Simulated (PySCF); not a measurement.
C4H10O, charge +1, doublet, at a GFN2-xTB geometry (a state made from the parent by changing its charge; the spin is typed, not shown lowest).

Input for PySCF:
```python
from pyscf import gto, scf, dft

mol = gto.Mole()
mol.atom = '''
    C    -0.13363712   -1.41754127   -0.60526371
    C    -0.06511180   -0.06443955    0.04586154
    C    -0.37259502    1.10974039   -0.96077782
    C     1.40168588    0.33293502    0.46677163
    O    -0.86078172    0.11297310    1.13132801
    H     0.52990098   -1.47886882   -1.46333734
    H     0.14109790   -2.20764778    0.09730148
    H    -1.14863080   -1.64298624   -0.94038737
    H    -0.32347489    2.07647378   -0.46697599
    H     0.31594196    1.08007608   -1.79774213
    H    -1.39924527    0.94557658   -1.29209326
    H     2.05964109    0.31665984   -0.39479814
    H     1.70328719   -0.41275618    1.20413973
    H     1.42560446    1.31070200    0.94029682
    H    -1.39992054   -0.65518153    1.38342231
'''
mol.basis = 'sto-3g'
mol.charge = 1
mol.spin = 1
mol.verbose = 4
mol.build()

mf = dft.UKS(mol)
mf.xc = 'm062x'
mf.kernel()
```

Q: What does this run give for the <S^2>, total energy, HOMO energy, number of basis functions, nuclear repulsion energy, Mulliken (on the basis functions themselves) charges in atom order?

A: 
The <S^2> comes out as 0.753, the total energy comes out as -230.427137 Ha and the HOMO energy comes out as -15.11 eV. The number of basis functions comes out as 35 and the nuclear repulsion energy is 200.2782 Eh. The Mulliken (on the basis functions themselves) charges in atom order is C1 -0.24, C2 0.13, C3 -0.19, C4 -0.19, O5 -0.04, H6 0.14, H7 0.12, H8 0.12, H9 0.13, H10 0.14, H11 0.13, H12 0.14, H13 0.13, H14 0.13, H15 0.36.

These values belong to the state on which the SCF converged, which isn't shown to be the lowest.
